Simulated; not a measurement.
```yaml
crystal:
  periodic: [false, false, false]
  atoms:
    - {symbol: V, position_ang: [-0.155060, -0.000277, -0.155204]}
    - {symbol: N, position_ang: [-0.221846, -0.277505, 1.995138]}
    - {symbol: H, position_ang: [-0.117186, -1.301090, 2.060893]}
    - {symbol: H, position_ang: [-1.173304, -0.027736, 2.314321]}
    - {symbol: H, position_ang: [0.447190, 0.171238, 2.634547]}
    - {symbol: N, position_ang: [1.995112, 0.279164, -0.216731]}
    - {symbol: H, position_ang: [2.317141, 0.028217, -1.166928]}
    - {symbol: H, position_ang: [2.633233, -0.167775, 0.454736]}
    - {symbol: H, position_ang: [2.059436, 1.302986, -0.113506]}
    - {symbol: O, position_ang: [-1.991417, 0.489678, 0.067536]}
    - {symbol: C, position_ang: [-2.350554, 1.723475, 0.365290]}
    - {symbol: O, position_ang: [-3.483288, 2.138578, 0.588916]}
    - {symbol: C, position_ang: [-1.075085, 2.642489, 0.393771]}
    - {symbol: O, position_ang: [-1.107050, 3.829895, 0.671695]}
    - {symbol: O, position_ang: [0.014940, 1.952729, 0.078032]}
    - {symbol: O, position_ang: [0.079765, -1.952730, 0.017223]}
    - {symbol: C, position_ang: [0.400163, -2.643003, -1.071179]}
    - {symbol: O, position_ang: [0.680584, -3.829879, -1.101005]}
    - {symbol: C, position_ang: [0.373562, -1.725412, -2.347648]}
    - {symbol: O, position_ang: [0.600518, -2.141374, -3.479425]}
    - {symbol: O, position_ang: [0.073137, -0.491675, -1.990493]}
basis:
  gaussian: {orbitals: def2-TZVP, initial_orbitals: start.molden}
total_charge: -1
hamiltonian: {xc: pbe}
correlation: {method: rpa}
scf: {omitted_lower_state_checks: [starts]}
```

The file start.molden holds the orbitals of an earlier run on this structure, at another level or in another basis.

```sh
$ dft run in.yaml --threads 2 --pin off --events-out ev --progress --plain --max-ram 32768MiB --backend cuda --devices 0, --max-vram 18GiB
```

Shortened log:

```
Functional definition: PBE
3555 factors; integrals over basis functions are off by at most 1.5e-3 eV
mean field evaluation 1: about -49276.3569 eV, gradient 1.9e1 eV
mean field evaluation 2: about -49277.0090 eV, gradient 9.5e-1 eV
mean field evaluation 4: about -49277.0199 eV, gradient 1.2e0 eV
mean field evaluation 8: about -49277.0236 eV, gradient 9.0e-4 eV
mean field -49277.02357954 eV, -1810.8972153819 hartree, gradient 2.2e-6 eV, S^2 0.000000; 0 other end points of the search recorded, 0 dependent functions left out; unrestricted orbitals would lower it
mean field evaluation 16: about -49151.0650 eV, gradient 7.4e0 eV
19 core orbitals not correlated: weight in the atoms' cores, before any rotation towards them, 1.000 or more for the frozen orbitals, at most 0.000 for the correlated occupied ones
reference -49141.99904956 eV, -1805.9351554280 hartree; 47, 47 occupied and 449, 449 virtual orbitals, 3555 factors
Error: the energy between an occupied orbital and the lowest state that it is excited into in its spin channel is -0.2014 eV and must be positive: a state without a gap has no random-phase energy
```

(1) Can the result of this run be used?

Answers

(1) No. The run stopped with an error. The reference has no gap: an occupied orbital lies above an empty one, and the correlation energy can't be formed.

Timing: the calculation behind this (21 atoms in its input) lasted 23 s of wall time on one NVIDIA H100 GPU, with 2 threads of AMD EPYC 7R13. The host and GPU were shared with other jobs. The program was a development build.
